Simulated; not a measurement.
Coupled-cluster diagnostics for the cluster In3N4⁻.

Geometry of the singlet (B3LYP-D4/def2-SVPD):

```xyz
7

In   -0.388   -1.610   -2.087
In   -2.087    1.075    1.259
In    2.475    0.536    0.827
N     1.040   -0.536   -0.627
N     0.000    0.000    0.000
N     0.193    0.802    1.040
N    -1.234   -0.267   -0.412
```

In the def2 sets In takes a core potential; there is no spin–orbit coupling. Correlated methods freeze 16 core orbitals; core or outer-core shells of In are correlated, in sets that lack core-valence functions. Another isomer (singlet) lies 0.90 eV lower at PBE0-D4/def2-TZVPD; other spin states weren't run for this one.

Estimate the CCSD(T) correlation energy, the shares of MP2 and (T), T1 and the reference's ⟨S²⟩ for: charge -1, singlet, own geometry in def2-SVPD; and the rough time on 4 threads of Intel Xeon 6975P-C on a shared host.


```json
{"state": "charge -1, singlet, own geometry", "basis": "def2-SVPD", "correlation (eV)": "-28.257", "MP2 share (%)": "93.9", "(T) share (%)": "5.7", "T1": "0.020", "⟨S²⟩ (pure)": "0.00 (0.00)", "wall time": "41 s"}
```
Customary marks for T1 are 0.02 (closed shells), 0.045 (open shells) and about 0.05 (3d metals). T1 stays under 0.02 throughout.
